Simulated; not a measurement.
Values are calculated unless marked as measured or tabulated.
The moscovium anion Mc- inside a hard spherical wall (all orbitals vanish at R), configuration held at [Rn] 5f14 6d10 7s2 7p4 and not refilled when levels cross. Level of theory: scalar-relativistic Kohn-Sham, PBE, spin-polarised, spherical densities, point nucleus; open shells are filled with parallel spins first (spin-orbit coupling, left out, can overturn this in heavy ions) (a radial shooting solver on a logarithmic mesh with Libxc functionals). Eigenvalues in eV for spin up, with the zero of energy where the potential of the charges vanishes at infinity; a dash marks a level that is unbound or too diffuse for the functional's potential to be trusted. A positive occupied level is held by the wall or, in an anion where self-interaction has pushed it up, behind a barrier. The pressure on the wall is -dE/dV.

| R (bohr) | E (hartree) | kinetic (hartree) | e(6p) | e(6d) | e(7s) | e(7p) | e(7d, empty) | e(6f, empty) | pressure (GPa) |
|---|---|---|---|---|---|---|---|---|---|
| 15 | -50657.7794 | 70741.306 | -79.793 | -15.802 | -13.312 | 0.563 | 3.545 | 4.547 | 0.00295 |
| 12 | -50657.7774 | 70741.315 | -79.599 | -15.608 | -13.122 | 0.717 | 4.545 | 6.184 | 0.0233 |
| 5 | -50657.3837 | 70742.877 | -73.044 | -9.300 | -7.482 | 7.061 | 19.267 | 22.345 | 36.8 |
| 4 | -50656.5853 | 70746.224 | -67.300 | -4.056 | -2.597 | 14.599 | 33.492 | 32.058 | 216 |
| 3.5 | -50655.4624 | 70751.025 | -61.627 | 1.078 | 2.722 | 23.103 | 48.180 | 40.716 | 628 |
| 3 | -50652.7885 | 70762.286 | -51.738 | 10.320 | 13.432 | 40.113 | 75.080 | 55.371 | 2140 |
| 2 | -50622.4784 | 70877.130 | 3.435 | 72.896 | 106.41 | 176.45 | 253.96 | 147.18 | 47700 |
| 1.5 | -50529.5694 | 71194.967 | 109.42 | 209.66 | 338.69 | 474.90 | 599.48 | 328.34 | 386000 |

Run times: 8 timed runs behind this took 0.57 to 0.94 s of wall time each (median 0.62 s), on one thread (processor not recorded).
